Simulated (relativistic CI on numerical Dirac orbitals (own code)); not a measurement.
# Slater and spin-orbit integrals, Ac47+

Computed by Dirac-Coulomb-Breit CI, orbitals from a KLI potential per configuration, QED by a radiative potential, unscaled Slater integrals (own radial code, finite nucleus).

Slater integrals F^k, G^k are unscaled and averaged over j, outside the closed core [Ar] 3d10; ζ comes from projecting the Hamiltonian with its Breit term on Σ l·s of the shell.

- 4s2 4p6 4d6: F^2(4d,4d) = 305440, F^4(4d,4d) = 208060, ζ(4d) = 153730 cm⁻¹; <r>(4d) = 0.3269, <r^2>(4d) = 0.1223 (bohr units).
- 4s2 4p6 4d5 4f: F^2(4d,4d) = 305270, F^4(4d,4d) = 207940, ζ(4d) = 153570, F^2(4d,4f) = 308520, F^4(4d,4f) = 200160, G^1(4d,4f) = 304330, G^3(4d,4f) = 213740, G^5(4d,4f) = 158250, ζ(4f) = 31107 cm⁻¹; <r>(4d) = 0.3271, <r^2>(4d) = 0.1225, <r>(4f) = 0.3018, <r^2>(4f) = 0.103 (bohr units).
- 4s2 4p5 4d7: ζ(4p) = 1.2747e+06, F^2(4d,4d) = 305370, F^4(4d,4d) = 208010, F^2(4p,4d) = 305580, G^1(4p,4d) = 376930, G^3(4p,4d) = 241700, ζ(4d) = 153280 cm⁻¹; <r>(4p) = 0.3262, <r^2>(4p) = 0.1208, <r>(4d) = 0.327, <r^2>(4d) = 0.1224 (bohr units).

Question: Give the Racah parameters of the d shell in 4s2 4p6 4d6.

Answer: B = F²/49 − 5F⁴/441 = 3874 cm⁻¹ and C = 35F⁴/441 = 16512 cm⁻¹.

Averages of the first 10 configurations, taken without configuration mixing, which lowers the lowest level and can move excited configurations by several eV; other configurations of the list can lie among them:

| Configuration | Parity | States | Average energy above the lowest level (eV) |
| --- | --- | --- | --- |
| 4s2 4p6 4d6 | even | 210 | 82.0 |
| 4s2 4p6 4d5 4f | odd | 3528 | 378.1 |
| 4s2 4p5 4d7 | odd | 720 | 427.0 |
| 4s2 4p4 4d8 | even | 675 | 776.0 |
| 4s 4p6 4d7 | even | 240 | 742.1 |
| 4s 4p6 4d6 4f | odd | 5880 | 1035.4 |
| 4p6 4d8 | even | 45 | 1408.0 |
| 4s 4p5 4d8 | odd | 540 | 1085.0 |
| 4s2 4p6 4d5 5s | even | 504 | 857.3 |
| 4s2 4p6 4d5 5d | even | 2520 | 1146.2 |

Timing: the calculation behind this took 1.9 s of wall time on one thread (processor not recorded).
